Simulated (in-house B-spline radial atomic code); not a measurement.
Configurations of Cm⁸⁺, with energies counted from [Xe] 4f14 5d10 (5f5/2)5 6s2 (6p1/2)2 (6p3/2)1. Computed with a B-spline radial code for spherical atoms: Dirac-Hartree-Fock, average of each configuration as written, Fermi nucleus of rms radius 5.81532 fm. Energies include first-order Breit, QED and recoil terms.

Occupations are held fixed; configurations that lie above the ionisation limit could autoionise.

```
                                                          configuration  E - E(ref) (eV)  highest orbital  its <r> (bohr)
                 [Xe] 4f14 5d10 (5f5/2)2 (5f7/2)3 6s2 (6p1/2)2 (6p3/2)1            8.484            5f7/2           1.055
                 [Xe] 4f14 5d10 (5f7/2)5 6s2 (6p1/2)1 (6p3/2)1 (6d5/2)1           59.391            6d5/2           1.872
[Xe] 4f14 (5d3/2)4 (5d5/2)5 (5f5/2)3 (5f7/2)2 6s2 (6p1/2)2 (6p3/2)1 8s1           193.84            8s1/2            3.85
   [Xe] 4f14 (5d3/2)4 (5d5/2)5 (5f5/2)5 6s2 (6p1/2)2 (6p3/2)1 (10d3/2)1           214.66           10d3/2            9.43
                      [Xe] (4f5/2)5 (4f7/2)8 5d10 (5f5/2)6 6s2 (6p3/2)3           526.88            6p3/2           1.516
```

(1) Order these further configurations by energy, lowest first.
A. [Xe] 4f14 5d10 (5f5/2)1 (5f7/2)4 6s2 (6p1/2)2 (6p3/2)1
B. [Xe] 4f14 5d10 (5f5/2)2 (5f7/2)3 6s2 (6p1/2)1 (6p3/2)2
C. [Xe] 4f14 5d10 (5f5/2)2 (5f7/2)2 6s2 (6p3/2)3 (9g7/2)1
D. [Xe] 4f14 5d10 (5f7/2)4 6s2 (6p3/2)3 9s1
E. [Xe] 4f14 5d10 (5f5/2)4 (5f7/2)1 (5g9/2)1 6s2 (6p1/2)2

Results:

(1) A (9.9738 eV), B (23.716 eV), E (79.118 eV), D (125.8 eV), C (143.05 eV).

Run times: 11 timed runs behind this took 1.5 to 2.1 s of wall time each (median 1.7 s), on one thread (processor not recorded).
